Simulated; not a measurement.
Lr IV, configuration [Rn] 5f14.

Calculated with a radial shooting solver on a logarithmic mesh with Libxc functionals: scalar-relativistic Kohn-Sham, XLYP, spin-polarised, spherical densities, point nucleus.

Energy parts (eV):
total: -1021810.81
kinetic: 1280470.67
electron-nucleus: -2657098.41
Hartree: 370740.14
exchange-correlation: -15923.21

Orbitals (lengths in bohr, moments of r in powers of bohr; r(90%) holds 90 % of the orbital's charge):
orbital  occ.  eigenvalue (eV)  r(90%)
1s          2        -154397.3  0.0214
2s          2        -30230.17  0.0751
2p          6        -23855.90  0.0761
3s          2        -7913.988   0.182
3p          6        -6191.322   0.196
3d         10        -4973.012   0.186
4s          2        -2161.729   0.379
4p          6        -1603.090   0.420
4d         10        -1138.769   0.444
4f         14        -678.3442   0.443
5s          2        -525.5585   0.752
5p          6        -345.0119   0.866
5d         10        -183.6889    1.02
6s          2         -96.8219    1.66
6p          6         -55.2470    2.15
5f         14         -37.3689    1.56

The highest occupied level is 5f at -37.369 eV. For comparison, the ionisation energy in NIST's Atomic Spectra Database is 43.6 eV (semi-empirical). In exact Kohn-Sham theory the highest level is minus the ionisation energy, but local and semilocal functionals leave it too shallow, through self-interaction and a potential that decays too fast; potentials with the right tail come closer. The density falls to 0.001 e/bohr^3 at r = 3.23 bohr.

Beside tabulated values, note that scalar-relativistic runs lack spin-orbit coupling.

Run time: the run behind this took 0.55 s of wall time on one thread (processor not recorded).
